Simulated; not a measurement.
`CO[SiH2][GeH3]` + `C=NC` → `C=N[CH2][GeH3]` + `CO[SiH3]`  (formal exchange of groups at a Ge–Si bond)

Computed with an electronic-structure code on PBE0-D4/def2-TZVP structures; ΔE is electronic, products minus reactants. CBS: MP2 limit from def2 TZ/QZ plus the TZ coupled-cluster correction, frozen cores. For Ge outer-core shells are correlated without core-valence functions, which leaves a few kJ/mol of doubt a bond. Scalar relativity is left out up to krypton. One conformer a species, not always the lowest.

| species | HF/def2-TZVPP energy (Eh) |
| --- | --- |
| `CO[SiH2][GeH3]` | -2481.77292 |
| `C=NC` | -133.11584 |
| `C=N[CH2][GeH3]` | -2209.63664 |
| `CO[SiH3]` | -405.24265 |

Work out ΔE.

ΔE = (-2209.63664) + (-405.24265) − (-2481.77292) − (-133.11584) = 0.00947 Eh = +0.26 eV. CCSD(T)/CBS gives +0.30 eV.

Largest T1 diagnostic among the species: 0.012.

Wall times of runs on species here: CCSD(T)/def2-TZVPP single point (4 runs), 21 s to 3.8 min each. They ran on 2 to 4 threads of Arm Neoverse V1 (where recorded). Some shared hosts; development build.
